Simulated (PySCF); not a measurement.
Ligands exchanged one at a time, Sn H-F. Gas-phase values, no solvent. Strings in code marks are SMILES.

The dipole moment from two functionals at the same geometries (PBE0-D4/def2-TZVP), both in PySCF: PBE-D3(BJ)/def2-TZVP and PBE0-D4/def2-TZVP. 

| species | PBE-D3(BJ)/def2-TZVP (D) |
|---|---|
| 0 of 4 H replaced by F (`[SnH4]`) | 0.00 |
| 1 of 4 H replaced by F | 2.55 |
| 4 of 4 H replaced by F | 0.00 |

What does PBE0-D4/def2-TZVP give for each?


- 0 of 4 H replaced by F (`[SnH4]`): 0.00
- 1 of 4 H replaced by F: 2.73
- 4 of 4 H replaced by F: 0.00
Over these rows, drawn at random from the members with no instability flagged (it was tested for open shells, ions and some series alone), PBE minus PBE0-D4: mean -0.06 D, from -0.18 D to 0.00 D.
